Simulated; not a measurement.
All-electron atom: the hassium ion Hs+ in [Rn] 5f14 6d5 7s2.

All-electron calculation, non-relativistic Kohn-Sham, exchange-only B88, spin-polarised, spherical densities, point nucleus; open shells are filled with parallel spins first (spin-orbit coupling, left out, can overturn this in heavy ions); relativity is left out, which matters for an element this heavy. Program: a radial shooting solver on a logarithmic mesh with Libxc functionals.

Energy parts (hartree):
part                   energy
total             -37553.9216
kinetic            37553.9215
electron-nucleus  -89032.9968
Hartree            14486.4421
exchange            -561.2885

Orbitals (lengths in bohr, moments of r in powers of bohr):
| orbital | occ. | eigenvalue (hartree) | <r^2> | <r^4> | <1/r> | <r> |
|---|---|---|---|---|---|---|
| 1s down | 1 | -5151.123 | 0.0002612 | 1.716e-07 | 107.4 | 0.01399 |
| 1s up | 1 | -5151.123 | 0.0002612 | 1.716e-07 | 107.4 | 0.01399 |
| 2s up | 1 | -923.3268 | 0.003963 | 0.00002616 | 25.65 | 0.05819 |
| 2s down | 1 | -923.3199 | 0.003963 | 0.00002616 | 25.65 | 0.05819 |
| 2p up | 3 | -898.1375 | 0.002897 | 0.00001606 | 25.71 | 0.04898 |
| 2p down | 3 | -898.1321 | 0.002897 | 0.00001606 | 25.71 | 0.04898 |
| 3s up | 1 | -245.6909 | 0.02331 | 0.0008005 | 10.25 | 0.1431 |
| 3s down | 1 | -245.6884 | 0.02331 | 0.0008004 | 10.25 | 0.1431 |
| 3p up | 3 | -232.9132 | 0.02109 | 0.0006831 | 10.22 | 0.1352 |
| 3p down | 3 | -232.9109 | 0.02109 | 0.0006830 | 10.22 | 0.1352 |
| 3d up | 5 | -209.0147 | 0.01572 | 0.0004214 | 10.19 | 0.1164 |
| 3d down | 5 | -209.0107 | 0.01572 | 0.0004214 | 10.19 | 0.1164 |
| 4s up | 1 | -67.84474 | 0.09909 | 0.01378 | 4.791 | 0.2970 |
| 4s down | 1 | -67.84079 | 0.09908 | 0.01378 | 4.791 | 0.2970 |
| 4p up | 3 | -61.60988 | 0.09786 | 0.01370 | 4.725 | 0.2942 |
| 4p down | 3 | -61.60557 | 0.09786 | 0.01370 | 4.725 | 0.2942 |
| 4d up | 5 | -49.89325 | 0.09347 | 0.01311 | 4.598 | 0.2857 |
| 4d down | 5 | -49.88794 | 0.09346 | 0.01311 | 4.598 | 0.2857 |
| 4f up | 7 | -33.40459 | 0.08059 | 0.01087 | 4.413 | 0.2646 |
| 4f down | 7 | -33.39960 | 0.08058 | 0.01087 | 4.413 | 0.2646 |
| 5s up | 1 | -16.09611 | 0.3841 | 0.2044 | 2.338 | 0.5867 |
| 5s down | 1 | -16.08624 | 0.3841 | 0.2043 | 2.338 | 0.5868 |
| 5p up | 3 | -13.42545 | 0.4068 | 0.2330 | 2.254 | 0.6026 |
| 5p down | 3 | -13.41559 | 0.4067 | 0.2326 | 2.254 | 0.6025 |
| 5d up | 5 | -8.60100 | 0.4666 | 0.3200 | 2.071 | 0.6421 |
| 5d down | 5 | -8.59001 | 0.4659 | 0.3183 | 2.071 | 0.6417 |
| 6s up | 1 | -2.71859 | 1.799 | 4.596 | 1.020 | 1.271 |
| 6s down | 1 | -2.61882 | 1.767 | 4.439 | 1.032 | 1.259 |
| 5f up | 7 | -2.56167 | 0.6825 | 0.7992 | 1.696 | 0.7645 |
| 5f down | 7 | -2.53993 | 0.6725 | 0.7672 | 1.703 | 0.7597 |
| 6p up | 3 | -1.89690 | 2.173 | 6.903 | 0.9235 | 1.393 |
| 6p down | 3 | -1.78224 | 2.135 | 6.717 | 0.9358 | 1.380 |
| 6d up | 5 | -0.66156 | 3.924 | 25.41 | 0.6885 | 1.850 |
| 6d down | 0 | -0.53151 | 4.185 | 30.95 | 0.6807 | 1.895 |
| 7s up | 1 | -0.42072 | 11.40 | 192.7 | 0.3910 | 3.190 |
| 7s down | 1 | -0.36402 | 13.29 | 265.7 | 0.3576 | 3.442 |

The highest occupied level is 7s down at -9.906 eV. The configuration is held as typed, so some empty levels lie below it. The spin density at the nucleus is -0.172 e/bohr^3 (1s -0.034, 2s -0.147, 3s -0.211, 4s -0.003, 5s 0.452, 6s -5.937, 7s 5.708).

Timing: the calculation behind this took 0.3 s on one thread (processor not recorded).
